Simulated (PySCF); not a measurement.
Dipole moment (D) of eight silicon and germanium compounds: PBE beside PBE0, computed with PySCF for isolated molecules in the bases named; differences from unrounded values. The eight are the first of their class met in an unordered collection, after screening for sound electronic states; none was chosen by its value, except that the dipole had to exceed 0.05 D. Each molecule has one DFT geometry for both levels.

```csv
molecule,basis,PBE0,PBE,difference
"C₂H₉ClOSi₂, SMILES Cl[Si@H](CCO)[SiH3]",def2-TZVP,3.30,?,?
"C4H7FSi, SMILES [C@@H]1(F)CC=C1[SiH3]",def2-TZVP,2.00,?,?
"C3H9NSi2, SMILES C([Si@@H](C)N[SiH3])#C",def2-TZVP,0.29,0.31,0.02
"C2H10OSi3, SMILES [SiH3][SiH2][SiH2]CC=O",def2-TZVP,2.94,?,?
"FGeH4NO2, SMILES [NH2][Ge]([OH])([OH])[F]",def2-TZVP,1.63,1.59,-0.05
"C2H9ClSi3, SMILES Cl[Si@@H]1[Si@@H](C[SiH2]1)C",def2-TZVP,2.07,2.00,-0.07
"Si(Cl)(Br)(Me)(OH) (CH4BrClOSi), SMILES C[Si](Br)(O)Cl",def2-TZVP,0.99,0.99,0.01
"Si(H)2(Br)(Et) (C2H7BrSi), SMILES CC[SiH2]Br",def2-TZVP,2.07,1.99,-0.08
```

### Question
What belongs in the gaps? (The exact figures need the calculation; the answer reports its results.)

### Answer

- C2H10OSi3, SMILES [SiH3][SiH2][SiH2]CC=O, PBE: 2.78
- C2H10OSi3, SMILES [SiH3][SiH2][SiH2]CC=O, difference: -0.16
- C4H7FSi, SMILES [C@@H]1(F)CC=C1[SiH3], PBE: 1.88
- C4H7FSi, SMILES [C@@H]1(F)CC=C1[SiH3], difference: -0.12
- C₂H₉ClOSi₂, SMILES Cl[Si@H](CCO)[SiH3], PBE: 3.18
- C₂H₉ClOSi₂, SMILES Cl[Si@H](CCO)[SiH3], difference: -0.12

PBE lies below PBE0 in 6 and above it in 2 of the eight; the mean signed difference is -0.07 and the largest -0.16 D.
